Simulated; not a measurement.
`F[B]([AlH2])[SiH3]` + `C=CC[O][AlH2]` → `F[B]([AlH2])[O][AlH2]` + `C=CC[SiH3]`  (redistribution)

Calculated with an electronic-structure code (gas phase, PBE0-D4/def2-TZVP geometries, no zero-point term in ΔE). CCSD(T)/CBS is the MP2 limit (def2-TZVPP, def2-QZVPP) plus CCSD(T) − MP2 in def2-TZVPP, frozen cores. DFT in def2-TZVPP. B3LYP here is the variant with VWN-RPA as its local correlation; programs differ in this. One conformer a species, not always the lowest.

Q: Is it downhill or uphill in electronic energy at CCSD(T)/CBS, and by how much? (Estimate.)

A: the program gave: Downhill: ΔE = -2.88 eV.

Q: What do these levels give: PBE-D4, B3LYP-D4, PBE, r2SCAN, SCS-MP2/def2-QZVPP, CCSD/CBS(def2)? (Estimate.)

A: Computed: PBE-D4 -2.68, B3LYP-D4 -2.83, PBE -2.68, r2SCAN -2.85, SCS-MP2/def2-QZVPP -2.96, CCSD/CBS(def2) -2.89 eV.

Largest T1 diagnostic among the species: 0.015.

From PBE to PBE0 (25 % exact exchange), in def2-TZVPP and without D4, ΔE moves by −0.10 eV.

Wall-clock times of runs on species here: PBE0-D4/def2-TZVP vibrational analysis (3 runs), 2.2 to 3.1 min each. They ran on 2 to 4 threads of various Arm Neoverse processors. Shared hosts; development build.
